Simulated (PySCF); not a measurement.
PySCF input file for B(F)(Me)(SiH3) (CH₆BFSi), SMILES B([SiH3])(C)F, C-PCM-B3LYP/def2-SVP. Geometry optimised at r2SCAN-D4/def2-SVP. The geometry has at least one imaginary mode, so it is a saddle point at that level.

```python
import numpy as np
from pyscf import gto, scf, dft
from pyscf.solvent import pcm

mol = gto.M(
    atom='''
    B     0.38105252   -0.27729770    0.31191043
    F     1.66617834   -0.31683414   -0.05560644
    C    -0.05650610   -1.00844774    1.61987547
    H    -0.85951892   -1.73383983    1.39714709
    H    -0.51771690   -0.28303036    2.31453920
    H     0.76651314   -1.52658705    2.13579582
    Si   -0.88186908    0.76491790   -0.91894663
    H    -2.29088319    0.77319715   -0.41348657
    H    -0.88564465    0.16355681   -2.29163108
    H    -0.42841334    2.18653497   -1.05545872
    ''',
    basis='def2-SVP',
    charge=0,
    spin=0,
    max_memory=1600,
    verbose=3,
)
mf = dft.RKS(mol, xc='b3lyp').density_fit(auxbasis='def2-universal-jkfit')
mf.grids.level = 3
mf.conv_tol = 1e-9
mf.max_cycle = 100
mf.kernel()
res = {}
for name, eps in {'water': 78.355, 'methanol': 32.613, '1-octanol': 9.8629}.items():
    s = mf.PCM()
    s.with_solvent.method, s.with_solvent.eps, s.with_solvent.lebedev_order = 'C-PCM', eps, 29
    s.kernel(mf.make_rdm1())
    res[name] = (s.e_tot, eps, s.dip_moment(), s.mo_energy, s.converged)
    print(f'{name}: electrostatic solvation free energy {(s.e_tot - mf.e_tot) * 627.509474:.3f} kcal/mol')
```

Output:

```
converged SCF energy = -455.756390255367

WARN: PCM is an experimental feature. It is still in testing.
Features and APIs may be changed in the future.

converged SCF energy = -455.758783226822
Dipole moment(X, Y, Z, Debye): -0.67770, -0.70830,  1.37061
water: electrostatic solvation free energy -1.502 kcal/mol

WARN: PCM is an experimental feature. It is still in testing.
Features and APIs may be changed in the future.

converged SCF energy = -455.758734516622
Dipole moment(X, Y, Z, Debye): -0.67403, -0.70519,  1.36430
methanol: electrostatic solvation free energy -1.471 kcal/mol

WARN: PCM is an experimental feature. It is still in testing.
Features and APIs may be changed in the future.

converged SCF energy = -455.758544322033
Dipole moment(X, Y, Z, Debye): -0.65999, -0.69318,  1.33998
1-octanol: electrostatic solvation free energy -1.352 kcal/mol
```

The calculation finished and met its thresholds.

Cost: very roughly 60 core-seconds.
